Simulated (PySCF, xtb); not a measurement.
Al2(mu-OMe)2(H)4 (C₂H₁₀Al₂O₂), SMILES [AlH2][O]C.C[O][AlH2] (of the two monomers; the molecule is their bridged dimer), neutral, multiplicity 1.

Harmonic wavenumbers (cm⁻¹) from GFN2-xTB in xtb 6.7.1 at its own minimum, in rising order: 49, 53, 72, 116, 133, 187, 202, 253, 345, 355, 367, 402, 419, 451, 482, 513, 584, 683, 775, 805, 1063, 1088, 1138, 1139, 1140, 1141, 1412, 1412, 1474, 1474, 1478, 1479, 1784, 1789, 1791, 1797, 2973, 2977, 2978, 2979, 2986, 2987.

### Question
What does PySCF with PBE0-D3(BJ)/def2-SVP give at its own minimum? (An estimate is asked for; the answer gives what the named calculation found.)

### Answer
61, 62, 63, 100, 147, 167, 210, 340, 402, 449, 449, 483, 513, 527, 604, 642, 688, 747, 777, 800, 1144, 1178, 1184, 1196, 1210, 1211, 1472, 1473, 1478, 1479, 1481, 1481, 1919, 1922, 1923, 1932, 3044, 3045, 3146, 3146, 3147, 3147. Paired by order, the mean absolute difference is 71 cm⁻¹ and the zero-point energies are 68.2 and 72.3 kcal/mol.
